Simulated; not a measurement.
A set of 12 reactions (redistribution), with CCSD(T)/CBS values in kJ/mol:

```
                                                                                         reaction      ΔE
                    `[OH][Zn][SiH3]` + `CC[SiH2]O[SiH3]` → `[OH][Zn][O][SiH3]` + `CC[SiH2][SiH3]`    87.9
                                      `O[SiH2]O[SiH](O)O` + `COBF` → `CO[SiH](O)O[SiH2]O` + `OBF`     0.5
                      `C[CH2][InH][F]` + `Cl[Si]1(Br)CC1` → `C[CH2][In]([F])[Cl]` + `Br[SiH]1CC1`   -32.7
  `C#[C][GeH2][CH3]` + `[CH3][Sn]([F])([F])[Cl]` → `C#[C][GeH2][F]` + `[CH3][Sn]([CH3])([F])[Cl]`    -4.5
                                                `CN(C)[SiH2]O` + `BSCS` → `CN(C)[SiH2]S` + `BSCO`    68.3
                      `O=CO[SiH2][SiH2]O` + `O[SiH](Cl)CF` → `O[SiH2]C[SiH](O)Cl` + `O=CO[SiH2]F`  -290.6
`N[Si](O)(Cl)Br` + `[CH3][Mo](=[NH])(=[NH])[F]` → `N[Si](O)(F)Br` + `[CH3][Mo](=[NH])(=[NH])[Cl]`   -71.3
                                                `BOB(N)Cl` + `OB[SiH3]` → `BBO` + `NB(Cl)O[SiH3]`    40.2
                      `C#[C][GeH2][CH3]` + `[Cl][AlH][Cl]` → `C#[C][GeH2][Cl]` + `[CH3][AlH][Cl]`    84.2
                                        `BOB(N)Cl` + `C[CH2][AlH2]` → `CB(N)Cl` + `BO[CH2][AlH2]`   136.6
                      `NBO[SiH2]Cl` + `[SiH3][SiH2][GeH3]` → `Cl[SiH2][SiH2][GeH3]` + `NBO[SiH3]`    18.5
              `[Cl][GeH2][SeH]` + `[CH3][Sc]([F])[Cl]` → `[CH3][GeH2][SeH]` + `[F][Sc]([Cl])[Cl]`  -153.8
```

Gas-phase electronic energies from the program, PBE0-D4/def2-TZVP geometries. CBS: MP2 limit from def2 TZ/QZ plus the TZ coupled-cluster correction, frozen cores. This one scheme is used for every species. DFT in def2-TZVPP. def2 core potentials past Kr. For Br, Ge, In, Mo, Sc, Se, Sn outer-core shells are correlated without core-valence functions, which leaves a few kJ/mol of doubt a bond. Scalar relativity is left out up to krypton. Each species was taken in one conformer, which may not be the lowest.

Problem. Give the mean, mean absolute and largest difference (level minus CCSD(T)/CBS, kJ/mol) for: r2SCAN-D4, ωB97X-V, ωB97M-V, r2SCAN, PBE0, HF/def2-TZVPP, MP2/def2-TZVPP, SCS-MP2/def2-TZVPP, CCSD/def2-TZVPP, CCSD(T)/def2-TZVPP, MP2/def2-QZVPP, SCS-MP2/def2-QZVPP, HF/CBS(def2), CCSD/CBS(def2). (Best estimate.)

Solution. Computed: 
```
             level  mean  mean absolute  largest
         r2SCAN-D4   1.8            5.0     13.4
           ωB97X-V   1.7            4.8     16.9
           ωB97M-V   2.2            4.7     13.5
            r2SCAN   1.9            5.1     14.0
              PBE0   2.6            6.6     26.6
     HF/def2-TZVPP  -2.1            6.2    -15.8
    MP2/def2-TZVPP  -3.3            5.3    -18.3
SCS-MP2/def2-TZVPP  -2.9            4.0    -11.3
   CCSD/def2-TZVPP  -1.1            1.6     -5.5
CCSD(T)/def2-TZVPP  -1.1            2.3     -5.6
    MP2/def2-QZVPP  -2.8            5.1    -20.3
SCS-MP2/def2-QZVPP  -2.5            3.9    -11.6
      HF/CBS(def2)  -2.5            6.3    -16.7
    CCSD/CBS(def2)   0.0            1.3     -3.8
```

The largest T1 diagnostic in the set is 0.022, for `[CH3][Mo](=[NH])(=[NH])[F]` (customary mark 0.02).

CCSD(T)/CBS is a level of theory with its own doubt, and the functionals carry their triple-zeta basis error, so these figures describe this set and don't rank the functionals.

Wall-clock times of runs on species here (4 to 15 atoms): PBE0-D4/def2-TZVPP single point (46 runs), 0.9 to 16 s each on 2 to 4 threads, plus one NVIDIA H100 GPU for 5 of the runs; wB97X-V/def2-TZVPP single point (46 runs), 2.5 to 14 s each on 2 to 4 threads, plus one NVIDIA H100 GPU for 5 of the runs; wB97M-V/def2-TZVPP single point (46 runs), 2.9 to 18 s each on 2 to 4 threads, plus one NVIDIA H100 GPU for 5 of the runs; MP2/def2-QZVPP single point (40 runs), 2.4 to 34 s each on 2 to 4 threads, plus one NVIDIA H100 GPU for 8 of the runs; CCSD(T)/def2-QZVPP single point (4 runs), 16 to 80 s each on 2 to 4 threads, plus one NVIDIA H100 GPU for 2 of the runs; PBE0-D4/def2-TZVP vibrational analysis (34 runs), 11 s to 4 min each on 2 to 4 threads, plus one NVIDIA H100 GPU for one of the runs. They ran on various AMD EPYC, Arm Neoverse and Intel Xeon processors (where recorded). Some hosts and some GPUs were shared with other jobs. The program was a development build.
